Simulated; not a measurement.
Removal energies from the meitnerium ion Mt13+, [Hg] 5f14 6p2, by Delta-SCF beside the eigenvalue of the level emptied. All-electron calculation, scalar-relativistic Kohn-Sham, r2SCAN, spin-polarised, spherical densities, finite nucleus; meta-GGA in the generalised Kohn-Sham scheme; Fermi nuclear charge, rms radius of each element as measured or else 0.836 A^(1/3) + 0.57 fm. Program: a radial shooting solver on a logarithmic mesh with Libxc functionals. Open shells are filled with parallel spins first.

\begin{tabular}{lrrr}
removed from & final configuration & Delta-SCF (eV) & -eigenvalue (eV) \\ \hline
6p & [Hg] 5f14 6p1 & 257.48 & 248.49 \\
5f & [Hg] 5f13 6p2 & 273.76 & 260.37 \\
6s & [Xe] 4f14 5d10 5f14 6s1 6p2 & 326.36 & 316.10 \\
5d & [Xe] 4f14 5d9 5f14 6s2 6p2 & 462.43 & 448.05 \\
\end{tabular}

Cost: 5 timed runs behind this took 0.41 to 0.44 s of wall time each (median 0.43 s), on one thread (processor not recorded).
